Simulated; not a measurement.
Results of a calculation; reference values are marked as such.
All-electron atom: a nucleus of charge 97.7 with 97 electrons in [Rn] 5f10 7s1. Level of theory: scalar-relativistic Kohn-Sham, r2SCAN, spin-unpolarised, spherical densities, finite nucleus; meta-GGA in the generalised Kohn-Sham scheme; Fermi nuclear charge, rms radius 5.84 fm (estimated from 0.836 A^(1/3) + 0.57 fm) (a radial shooting solver on a logarithmic mesh with Libxc functionals).

Unscreened Slater integrals over Kohn-Sham orbitals (cm^-1).

F0(5f,5f): 165490
F2(5f,5f): 80066
F4(5f,5f): 51702
F6(5f,5f): 37772
F0(5f,7s): 65438
G3(5f,7s): 3701.4
F0(5f,6p): 132680
F2(5f,6p): 58022
G2(5f,6p): 39214
G4(5f,6p): 28495
F0(5f,6s): 154810
G3(5f,6s): 48219
F0(7s,7s): 51529
F0(7s,6p): 63778
G1(7s,6p): 5952.8
F0(7s,6s): 65129
G0(7s,6s): 2195.8
F0(6p,6p): 118360
F2(6p,6p): 64367
F0(6p,6s): 130590
G1(6p,6s): 79712
F0(6s,6s): 149440

Derived for the open shells (J is the average intra-shell exchange parameter used in DFT+U). 5f: F4/F2 = 0.646, F6/F2 = 0.472, J = (286 F2 + 195 F4 + 250 F6)/6435 = 6593 cm^-1.

Run time: the run behind this took 0.23 s of wall time on one thread (processor not recorded).
